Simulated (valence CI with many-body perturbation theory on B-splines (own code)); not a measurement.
**Level structure of Ra³⁷⁺**

Computed by relativistic CI+MBPT: five valence electrons over a frozen Dirac-Fock core [Kr] 4d10, radial functions for each j: 7 s, 7 p, 7 d, 7 f, 4 g, 2 h, with the one-electron correlation potential Σ1 (screened to all orders), the two-electron term Σ2, the three-electron term Σ3, Breit, model QED; selected single and double excitations, second order for the rest, scaled by the run's own slope (own B-spline code, finite nucleus).

No measured spectrum was set against this ion. As an estimate, large intervals hold to a few tenths of a per cent, small ones and those within an open d or f shell to about a per cent. Among the levels kept, up to 960 cm⁻¹ of a level comes from second order outside the variational space, and about a tenth of that is noise between levels of different J, which matters for small intervals. Only levels of the ground parity were solved; by the run's estimate the other parity begins above the list, which can be wrong where configurations are misplaced.

Levels 1 to 45 of 194, with energies above the lowest level, (4f5/2^5) J=5/2. "Leading %" is the weight of the configuration and term that name the level; weights of strongly mixed levels are sums over their largest components and can fall short. In the jj column 3d3/2^4 stands for four electrons in 3d with j = 3/2. Lifetimes count E1, E2, E3, M1 and M2 decay at the calculated energies, and are blank where another channel may lead or the interval is too uncertain; long ones can be off by a factor of two.

```
No.  Configuration  Term     J  E (cm⁻¹)  Leading %       g  Lifetime  Second component              Leading jj
  1            4f5   4G°   5/2       0.0         36   0.647                29 % 4f5 6H°          4f5/2^5 (87 %)
  2            4f5   6H°   7/2     55308         55   0.928    121 μs      31 % 4f5 4G°    4f5/2^4 4f7/2 (89 %)
  3            4f5   6H°   5/2     67062         30   0.940    130 μs      18 % 4f5 6F°    4f5/2^4 4f7/2 (82 %)
  4            4f5   6F°   3/2     72413         42   0.870    228 μs      32 % 4f5 4F°    4f5/2^4 4f7/2 (92 %)
  5            4f5   6F°   1/2     81017         55  -0.278   20.9 ms      30 % 4f5 4D°    4f5/2^4 4f7/2 (80 %)
  6            4f5   6H°   9/2     86377         53   1.032    609 μs      13 % 4f5 4G°    4f5/2^4 4f7/2 (63 %)
  7            4f5   2L°  15/2     95330         24   1.008                21 % 4f5 4M°    4f5/2^4 4f7/2 (94 %)
  8            4f5   6H°  11/2    100560         32   1.053   8.39 ms      23 % 4f5 4I°    4f5/2^4 4f7/2 (71 %)
  9            4f5   6F°   7/2    104370         37   1.185    308 μs      19 % 4f5 4F°    4f5/2^4 4f7/2 (56 %)
 10            4f5   4I°  13/2    106730         25   1.042   37.8 ms      17 % 4f5 6H°    4f5/2^4 4f7/2 (77 %)
 11            4f5   6F°   9/2    123510         26   1.190    804 μs      17 % 4f5 4G°    4f5/2^4 4f7/2 (61 %)
 12            4f5   6F°   5/2    136850         41   1.280   86.2 μs      15 % 4f5 4P°  4f5/2^3 4f7/2^2 (57 %)
 13            4f5   4G°  11/2    142100         28   1.202    640 μs      19 % 4f5 6F°    4f5/2^4 4f7/2 (51 %)
 14            4f5   4I°   9/2    148180         36   0.975   52.6 μs      18 % 4f5 2H°  4f5/2^3 4f7/2^2 (77 %)
 15            4f5   6H°   5/2    149050         20   1.012   47.7 μs      17 % 4f5 2F°  4f5/2^3 4f7/2^2 (70 %)
 16            4f5   4M°  15/2    152100         33   1.084    137 μs      28 % 4f5 6H°  4f5/2^3 4f7/2^2 (90 %)
 17            4f5   4F°   3/2    153630         51   0.746   64.8 μs      33 % 4f5 6F°  4f5/2^3 4f7/2^2 (86 %)
 18            4f5   4K°  11/2    155780         36   1.035    105 μs      25 % 4f5 6H°  4f5/2^3 4f7/2^2 (67 %)
 19            4f5   6H°  13/2    157530         39   1.040    143 μs      37 % 4f5 4L°  4f5/2^3 4f7/2^2 (72 %)
 20            4f5   6P°   3/2    162070         34   1.713    361 μs      31 % 4f5 4P°    4f5/2^4 4f7/2 (61 %)
 21            4f5   2P°   1/2    164670         61   0.321   62.3 μs      30 % 4f5 6F°  4f5/2^3 4f7/2^2 (78 %)
 22            4f5   4M°  17/2    168770         56   1.014    143 μs      19 % 4f5 4L°  4f5/2^3 4f7/2^2 (98 %)
 23            4f5   4H°   7/2    169770         36   0.967   83.2 μs      24 % 4f5 6F°  4f5/2^3 4f7/2^2 (72 %)
 24            4f5   4G°   7/2    176030         35   0.988   67.6 μs      23 % 4f5 2G°  4f5/2^3 4f7/2^2 (69 %)
 25            4f5   4I°   9/2    185130         28   1.035    103 μs      27 % 4f5 6F°  4f5/2^3 4f7/2^2 (53 %)
 26            4f5   4L°  15/2    186550         52   1.000    212 μs      24 % 4f5 4K°  4f5/2^3 4f7/2^2 (91 %)
 27            4f5   4G°   9/2    186830         32   1.036    180 μs      30 % 4f5 4H°  4f5/2^3 4f7/2^2 (87 %)
 28            4f5   4M°  19/2    189140         40   1.041   6.01 ms      29 % 4f5 2N°  4f5/2^3 4f7/2^2 (88 %)
 29            4f5   2D°   5/2    192340         25   1.036   74.5 μs      21 % 4f5 2F°  4f5/2^3 4f7/2^2 (48 %)
 30            4f5   4H°  11/2    192950         26   1.081    225 μs      22 % 4f5 4I°  4f5/2^3 4f7/2^2 (80 %)
 31            4f5   2N°  21/2    193630         45   1.049    975 ms      30 % 4f5 4M°  4f5/2^3 4f7/2^2 (94 %)
 32            4f5   4K°  13/2    196600         55   0.970    250 μs      28 % 4f5 2K°  4f5/2^3 4f7/2^2 (89 %)
 33            4f5   2M°  17/2    196910         46   1.007   27.7 ms      28 % 4f5 2L°  4f5/2^3 4f7/2^2 (95 %)
 34            4f5   4P°   3/2    199060         31   1.334    141 μs      18 % 4f5 2D°  4f5/2^3 4f7/2^2 (64 %)
 35            4f5   4I°  13/2    200760         33   1.065    159 μs      26 % 4f5 2K°  4f5/2^3 4f7/2^2 (91 %)
 36            4f5   4F°   5/2    201870         45   0.907    126 μs      31 % 4f5 4G°  4f5/2^3 4f7/2^2 (76 %)
 37            4f5   4D°   7/2    203080         31   1.387    164 μs      30 % 4f5 6P°  4f5/2^3 4f7/2^2 (64 %)
 38            4f5   4F°   9/2    209160         26   1.084   92.7 μs      19 % 4f5 2G°  4f5/2^3 4f7/2^2 (79 %)
 39            4f5   2I°  11/2    211150         27   1.044    128 μs      22 % 4f5 4K°  4f5/2^3 4f7/2^2 (46 %)
 40            4f5   2K°  15/2    215350         31   1.098    116 μs      20 % 4f5 4I°  4f5/2^3 4f7/2^2 (65 %)
 41            4f5   4G°   5/2    217230         34   1.164   57.2 μs      31 % 4f5 6P°  4f5/2^3 4f7/2^2 (81 %)
 42            4f5   4G°   7/2    222230         36   1.036   74.9 μs      18 % 4f5 4H°  4f5/2^3 4f7/2^2 (71 %)
 43            4f5   2H°  11/2    224630         41   1.031   73.0 μs      22 % 4f5 4I°  4f5/2^3 4f7/2^2 (64 %)
 44            4f5   2D°   3/2    226690         23   1.338    144 μs      20 % 4f5 6P°  4f5/2^3 4f7/2^2 (87 %)
 45            4f5   4I°  11/2    228290         41   1.028   61.1 μs      21 % 4f5 2I°  4f5/2^3 4f7/2^2 (50 %)
```

Where two levels of one J and parity lie close, their mixing, g and order are uncertain.

The ionisation energy to 4f4 5I_4 of the next ion comes out as 1592.3 eV (NIST: 1610 ± 80 eV (theoretical)). All 194 levels together are meant to be complete up to 573630 cm⁻¹.

The calculation behind this needed 6.2 min of wall time on one thread of Intel Xeon at 2.3 GHz. The host was shared with other jobs, which can slow a run.
